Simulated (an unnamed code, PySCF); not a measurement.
Reaction 5 R1 + R2 → 3 P1 + P2 + 2 P3, each structure at its B3LYP-D3(BJ)/def2-TZVP stationary point, reached from a drawn start (curvature not checked).
R1: H2 (SMILES [H][H]), charge 0, multiplicity 1.
P1: HCl (SMILES Cl), charge 0, multiplicity 1.
P2: NH3 (SMILES N), charge 0, multiplicity 1.
P3: SiH4 (SMILES [SiH4]), charge 0, multiplicity 1.
R2, Cl3H4NSi2 (SMILES [SiH3]N[Si](Cl)(Cl)Cl) (charge 0, multiplicity 1, Z-matrix in Å and degrees):
```
N
H 1 1.0116
Si 1 1.6901 2 115.35
Si 1 1.7481 2 114.92 3 -179.62
H 4 1.4779 1 111.22 2 120.31
H 4 1.4780 5 108.81 1 -123.00
H 4 1.4795 5 109.94 6 -120.35
Cl 3 2.0434 1 107.40 2 178.19
Cl 3 2.0467 1 111.98 2 58.01
Cl 3 2.0471 1 112.29 2 -61.82
```

P less R. No zero-point or thermal terms. One arrangement of each flexible species, with no search for the lowest.

Cores are frozen in the correlated methods. CBS(a, b) extrapolates the correlation energy as X⁻³ and adds the Hartree–Fock energy of set b.

Run with the unnamed code (Gaussian orbitals); PySCF for the D3/D4 terms. All values are computed, each at the level named.

PBE/def2-TZVPP gives 65.26 kcal/mol for the reaction energy.

Question: Where do these levels fall relative to PBE: PBE-D3(BJ)/def2-TZVPP, r2SCAN/def2-TZVPP, B3LYP/def2-TZVPP, wB97M-V/def2-TZVPP, B2PLYP/def2-TZVPP, MP2/CBS(cc-pV(T+d)Z, cc-pV(Q+d)Z), MP2/CBS(cc-pV(T+d)Z, cc-pV(Q+d)Z) + ΔCCSD(T)/cc-pV(T+d)Z.

Answer: PBE-D3(BJ)/def2-TZVPP 5.64; r2SCAN/def2-TZVPP 10.66; B3LYP/def2-TZVPP -3.91; wB97M-V/def2-TZVPP 9.00; B2PLYP/def2-TZVPP 3.04; MP2/CBS(cc-pV(T+d)Z, cc-pV(Q+d)Z) 20.36; MP2/CBS(cc-pV(T+d)Z, cc-pV(Q+d)Z) + ΔCCSD(T)/cc-pV(T+d)Z 8.92 kcal/mol. 6 of 7 lie above PBE; the widest gap is to MP2/CBS(cc-pV(T+d)Z, cc-pV(Q+d)Z).

The unnamed code is a first-principles code.
